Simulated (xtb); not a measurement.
xtb input (GFN2-xTB):

```bash
xtb mol.xyz --gfn 2 --sp --chrg 0 --uhf 1
```
mol.xyz:
```
15

C     -0.52259556     1.41380818    -0.54710335
C     -0.47628879    -0.00863254    -0.10906475
C     -1.76113446    -0.73758789     0.07712034
C      0.73653517    -0.51459163     0.60259510
N      1.98103512    -0.12297846    -0.06787998
H      0.47082954     1.78409374    -0.79625337
H     -0.92322001     2.06075267     0.25152764
H     -1.18221459     1.54698921    -1.40901904
H     -1.61418387    -1.81869408     0.13333524
H     -2.46315045    -0.52641688    -0.73370246
H     -2.26847651    -0.43754736     1.00949665
H      0.63649361    -1.60091063     0.74420106
H      0.77768246    -0.08277357     1.61760298
H      2.05416823    -0.58675710    -0.96638075
H      2.78572766    -0.39586353     0.48306804
```

Output:

```
-----------------------------------------------------------
     |                   =====================                   |
     |                           x T B                           |
     |                   =====================                   |
     |                         S. Grimme                         |
     |          Mulliken Center for Theoretical Chemistry        |
     |                    University of Bonn                     |
      -----------------------------------------------------------

   xtb is free software: you can redistribute it and/or modify it under
   the terms of the GNU Lesser General Public License as published by
   the Free Software Foundation, either version 3 of the License, or
   (at your option) any later version.

   xtb is distributed in the hope that it will be useful,
   but WITHOUT ANY WARRANTY; without even the implied warranty of
   MERCHANTABILITY or FITNESS FOR A PARTICULAR PURPOSE.  See the
   GNU Lesser General Public License for more details.

   Cite this work as:
   * C. Bannwarth, E. Caldeweyher, S. Ehlert, A. Hansen, P. Pracht,
     J. Seibert, S. Spicher, S. Grimme, WIREs Comput. Mol. Sci., 2020, 11,
     e01493. DOI: 10.1002/wcms.1493

   for GFN2-xTB:
   * C. Bannwarth, S. Ehlert and S. Grimme., J. Chem. Theory Comput., 2019,
     15, 1652-1671. DOI: 10.1021/acs.jctc.8b01176
   for GFN1-xTB:
   * S. Grimme, C. Bannwarth, P. Shushkov, J. Chem. Theory Comput., 2017,
     13, 1989-2009. DOI: 10.1021/acs.jctc.7b00118
   for GFN0-xTB:
   * P. Pracht, E. Caldeweyher, S. Ehlert, S. Grimme, ChemRxiv, 2019, preprint.
     DOI: 10.26434/chemrxiv.8326202.v1
   for GFN-FF:
   * S. Spicher and S. Grimme, Angew. Chem. Int. Ed., 2020, 59, 15665-15673.
     DOI: 10.1002/anie.202004239

   for ALPB and GBSA implicit solvation:
   * S. Ehlert, M. Stahn, S. Spicher, S. Grimme, J. Chem. Theory Comput.,
     2021, 17, 4250-4261. DOI: 10.1021/acs.jctc.1c00471

   for ddCOSMO and CPCM-X implicit solvation:
   * M. Stahn, S. Ehlert, S. Grimme, J. Phys. Chem. A,
     2023, XX, XXXX-XXXX. DOI: 10.1021/acs.jpca.3c04382

   for DFT-D4:
   * E. Caldeweyher, C. Bannwarth and S. Grimme, J. Chem. Phys., 2017,
     147, 034112. DOI: 10.1063/1.4993215
   * E. Caldeweyher, S. Ehlert, A. Hansen, H. Neugebauer, S. Spicher,
     C. Bannwarth and S. Grimme, J. Chem. Phys., 2019, 150, 154122.
     DOI: 10.1063/1.5090222
   * E. Caldeweyher, J.-M. Mewes, S. Ehlert and S. Grimme, Phys. Chem. Chem. Phys.
     2020, 22, 8499-8512. DOI: 10.1039/D0CP00502A

   for sTDA-xTB:
   * S. Grimme and C. Bannwarth, J. Chem. Phys., 2016, 145, 054103.
     DOI: 10.1063/1.4959605

   in the mass-spec context:
   * V. Asgeirsson, C. Bauer and S. Grimme, Chem. Sci., 2017, 8, 4879.
[...]

           -------------------------------------------------
          |                Property Printout                |
           -------------------------------------------------

    * Orbital Energies and Occupations

         #    Occupation            Energy/Eh            Energy/eV
      -------------------------------------------------------------
         1        2.0000           -0.6208257             -16.8935
       ...           ...                  ...                  ...
         4        2.0000           -0.5711782             -15.5425
         5        2.0000           -0.5345521             -14.5459
         6        2.0000           -0.5122987             -13.9404
         7        2.0000           -0.5083810             -13.8338
         8        2.0000           -0.4906948             -13.3525
         9        2.0000           -0.4779596             -13.0059
        10        2.0000           -0.4627119             -12.5910
        11        2.0000           -0.4558043             -12.4031
        12        2.0000           -0.4508880             -12.2693
        13        2.0000           -0.4343054             -11.8181
        14        2.0000           -0.4253223             -11.5736
        15        2.0000           -0.3609318              -9.8215
        16        1.0000           -0.2804116              -7.6304 (HOMO)
        17                          0.0451993               1.2299 (LUMO)
        18                          0.1011145               2.7515
        19                          0.1383402               3.7644
        20                          0.1525903               4.1522
        21                          0.1599470               4.3524
        22                          0.1620698               4.4101
        23                          0.1836971               4.9987
        24                          0.1909856               5.1970
        25                          0.2099240               5.7123
        26                          0.2275331               6.1915
        27                          0.2482173               6.7543
       ...                                ...                  ...
        30                          0.3428687               9.3299
      -------------------------------------------------------------
                  HL-Gap            0.3256109 Eh            8.8603 eV
             Fermi-level           -0.2191389 Eh           -5.9631 eV

     #   Z          covCN         q      C6AA      α(0)
     1   6 C        3.752    -0.105    22.562     6.774
     2   6 C        2.935    -0.039    28.980     8.829
     3   6 C        3.752    -0.101    22.491     6.763
     4   6 C        3.732     0.025    20.249     6.423
     5   7 N        2.629    -0.340    28.760     7.965
     6   1 H        0.925     0.057     2.230     2.335
     7   1 H        0.923     0.042     2.419     2.432
     8   1 H        0.924     0.038     2.470     2.458
     9   1 H        0.924     0.034     2.533     2.489
    10   1 H        0.924     0.041     2.434     2.440
    11   1 H        0.923     0.039     2.457     2.452
    12   1 H        0.923     0.005     2.969     2.695
    13   1 H        0.923     0.036     2.507     2.476
    14   1 H        0.860     0.136     1.504     1.921
    15   1 H        0.860     0.132     1.532     1.939

 Mol. C6AA /au·bohr⁶  :       1582.758162
 Mol. C8AA /au·bohr⁸  :      32992.532657
 Mol. α(0) /au        :         60.388778

Wiberg/Mayer (AO) data.
largest (>0.10) Wiberg bond orders for each atom

 ---------------------------------------------------------------------------
     #   Z sym  total        # sym  WBO       # sym  WBO       # sym  WBO
 ---------------------------------------------------------------------------
     1   6 C    3.996 --     2 C    1.067     6 H    0.978     8 H    0.974
                             7 H    0.944
     2   6 C    3.348 --     1 C    1.067     3 C    1.062     4 C    1.042
     3   6 C    3.997 --     2 C    1.062     9 H    0.979    10 H    0.976
                            11 H    0.946
     4   6 C    3.986 --     2 C    1.042     5 N    1.011    12 H    0.964
                            13 H    0.939
     5   7 N    3.001 --     4 C    1.011    15 H    0.970    14 H    0.970
     6   1 H    0.997 --     1 C    0.978
     7   1 H    0.996 --     1 C    0.944
     8   1 H    0.998 --     1 C    0.974
     9   1 H    0.999 --     3 C    0.979
    10   1 H    0.998 --     3 C    0.976
    11   1 H    0.996 --     3 C    0.946
    12   1 H    1.000 --     4 C    0.964
    13   1 H    0.997 --     4 C    0.939
    14   1 H    0.982 --     5 N    0.970
    15   1 H    0.982 --     5 N    0.970
 ---------------------------------------------------------------------------

Topologies differ in total number of bonds
Writing topology from bond orders to xtbtopo.mol

molecular dipole:
                 x           y           z       tot (Debye)
 q only:       -0.058      -0.072       0.021
   full:       -0.037      -0.421       0.157       1.145
molecular quadrupole (traceless):
                xx          xy          yy          xz          yz          zz
 q only:        0.653      -1.112      -0.336       0.020      -0.194      -0.317
  q+dip:        0.809      -3.527      -0.339       0.621       0.018      -0.470
   full:        1.029      -3.461      -0.730       0.382       0.087      -0.299

           -------------------------------------------------
Note: The following floating-point exceptions are signalling: IEEE_UNDERFLOW_FLAG IEEE_DENORMAL
normal termination of xtb
          | TOTAL ENERGY              -16.495998139650 Eh   |
          | GRADIENT NORM               0.010420084859 Eh/α |
          | HOMO-LUMO GAP               8.860322902114 eV   |
           -------------------------------------------------

------------------------------------------------------------------------
------------------------------------------------------------------------
 total:
 SCF:
```
